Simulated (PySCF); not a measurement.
**Löwdin shares of the frontier orbitals**

Compound: C3H6OSi.
Numbering: `[CH3:1][C:2]1=[CH:3][O:4][SiH2:5]1` (hydrogens: H6, H7, H8 on C1; H9 on C3; H10, H11 on Si5)

Geometry (GFN2-xTB, Å), atoms numbered from 1 in this order:
```xyz
11
C3H6OSi angstrom
C      1.655    0.135   -0.190
C      0.192   -0.084   -0.053
C     -0.560   -1.164   -0.267
O     -1.877   -0.811    0.017
Si    -1.432    0.773    0.421
H      1.858    0.925   -0.913
H      2.087    0.439    0.763
H      2.146   -0.779   -0.522
H     -0.373   -2.175   -0.589
H     -2.007    1.717   -0.522
H     -1.683    1.026    1.829
```

Method: PySCF 2.14.0, density-fitted response routines, TDDFT CAM-B3LYP/def2-SVPD, vertical, gas phase, core orbitals frozen in the response.

Frontier orbitals with the atoms that hold most of them (Löwdin shares over 4%, at most four atoms; ? is withheld):

| orbital | ε (eV) | atoms |
| --- | --- | --- |
| LUMO+2 | 1.37 | C3 36%, C2 25%, Si5 9%, H9 8% |
| LUMO+1 | 1.28 | Si5 36%, C1 16%, C3 8%, H10 7% |
| LUMO | 0.49 | ? |
| HOMO | ? | ? |
| HOMO-1 | -9.73 | C2 33%, Si5 21%, O4 11%, C1 11% |
| HOMO-2 | -10.94 | O4 51%, C3 13%, C2 10%, Si5 8% |
| HOMO-3 | -11.06 | Si5 29%, O4 21%, H11 18%, H10 18% |

(1) Which atoms hold the LUMO, and with what shares?

(2) Which atoms hold the HOMO, and with what shares?

(3) What is the HOMO energy, and the HOMO–LUMO gap?

Results:

(1) Si5 (bonded to C, O and 2 H) 40%; O4 (bonded to C and Si) 13%; H10 (bonded to Si) 12%; H11 (bonded to Si) 12%. By element: silicon 40%, hydrogen 25% or more, oxygen 13%.

(2) C2 (bonded to 2 C and Si) 31%; O4 (bonded to C and Si) 30%; C3 (bonded to C, O and H) 22%; C1 (bonded to C and 3 H) 7%. By element: carbon 60%, oxygen 30%.

(3) ε(HOMO) = -7.79 eV; the gap is 8.27 eV (0.3040 hartree).

Task: How does S1 compare with the orbital gap of 8.27 eV?

Result: S1 is at 4.91 eV (f = 0.0014), 3.36 eV below the gap, made of HOMO→LUMO (97%). 

Task: Give energy, strength and leading configuration of S1, S3 and S5, and follow the Löwdin shares of the leading atoms from the occupied to the empty orbital.

Result: 
- S1 (4.91 eV, f 0.0014), HOMO→LUMO (97%): C2 31% → at most 13%, O4 30% → 13%, Si5 at most 8% → 40%
- S3 (6.13 eV, f 0.0041), HOMO→LUMO+1 (78%): C2 31% → at most 8%, O4 30% → at most 8%, Si5 at most 8% → 36%, C1 7% → 16%
- S5 (6.81 eV, f 0.039), HOMO-1→LUMO (94%): C2 33% → at most 13%, Si5 21% → 40%, O4 11% → 13%

Löwdin shares depend on the basis, the more so with diffuse functions.

The TDDFT CAM-B3LYP/def2-SVPD run behind this (11 atoms in its input) took 27 s of wall time on one thread of Arm Neoverse V1, with a peak memory of 0.68 GiB. The host was shared with other jobs, which can slow a run.
